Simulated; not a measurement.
**Which is lower?**

The two ends of one reaction step of C₃H₉Ga, singlet (PBE0-D4/def2-TZVP).

A:

| atom | x (Å) | y (Å) | z (Å) |
| --- | --- | --- | --- |
| Ga1 | -0.0103 | -0.0040 | -0.0005 |
| C2 | 1.8491 | -0.3337 | 0.5816 |
| C3 | -1.0100 | -1.4149 | -0.9556 |
| H4 | -0.9195 | -2.3752 | -0.4411 |
| C5 | -0.8502 | 1.7447 | 0.3732 |
| H6 | 2.1219 | -1.3897 | 0.5449 |
| H7 | 2.5378 | 0.2133 | -0.0709 |
| H8 | 2.0157 | 0.0377 | 1.5961 |
| H9 | -0.5841 | -1.5525 | -1.9550 |
| H10 | -2.0687 | -1.1774 | -1.0715 |
| H11 | -0.1136 | 2.5452 | 0.4657 |
| H12 | -1.5791 | 2.0193 | -0.3923 |
| H13 | -1.3892 | 1.6870 | 1.3253 |

B:

```
atom    x (Å)    y (Å)    z (Å)
 Ga1  -1.0257   0.1916  -0.5786
  C2   1.6862  -0.7181   0.6789
  C3  -1.2722  -1.2906  -1.5324
  H4   0.7648  -1.2345   0.9592
  C5  -0.8846   1.8143   0.4611
  H6   2.5186  -1.4058   0.8253
  H7   1.6622  -0.4328  -0.3757
  H8   1.8261   0.1641   1.3025
  H9  -0.5336  -2.0824  -1.5451
 H10  -2.1369  -1.4120  -2.1734
 H11   0.0093   2.3753   0.1867
 H12  -1.7579   2.4403   0.2635
 H13  -0.8565   1.5904   1.5280
```

Program: an electronic-structure code. Basis: def2-TZVPP. Cores are frozen in the correlated methods. Filled d shells of the heavier atoms are correlated. The def2 sets are not built for correlating such inner shells, so the correlated values are less sure here. B3LYP uses VWN-RPA correlation.

(1) Which structure is lower at CCSD(T), and by how much? (To be estimated.)

T1 diagnostic: at most 0.014. The restricted Hartree–Fock reference is unstable towards an unrestricted one at one or more of these structures.

Answers

(1) The calculation gives: A, by 204.2 kJ/mol (electronic energy, against the other). By their contacts, A is C₃H₉Ga ([CH3][Ga]([CH3])[CH3]) and B is a complex of C₂H₅Ga ([CH2][Ga][CH3]) + CH₄.

All methods give the same order:

```tsv
method	E(B) − E(A) (kJ/mol)
SPW92	200.7
PBE-D4	190.6
BLYP-D4	178.2
r2SCAN-D4	200.1
B97M-V	196.4
PBE0-D4	209.3
B3LYP-D4	194.6
r2SCAN0-D4	213.2
BHLYP-D4	213.7
CAM-B3LYP-D4	206.8
wB97X-V	215.5
wB97M-V	207.2
B2PLYP	198.0
PBE-QIDH	218.6
RPA on PBE	198.8
HF	224.3
MP2	206.3
CCSD	210.6
CCSD(T)	204.2
```

Labels in which every atom is bracketed show which atoms are joined, not bond orders.

For scale, one of the runs: CCSD(T)/def2-TZVPP, 267 basis functions, launched by `dft run in.yaml --threads 8 --pin off --events-out ev --progress --plain --max-ram 19148MiB`. The run took 88 s on 8 CPU threads of an Intel Xeon Platinum 8488C (shared host), with 6.8 GiB of host memory at its peak.
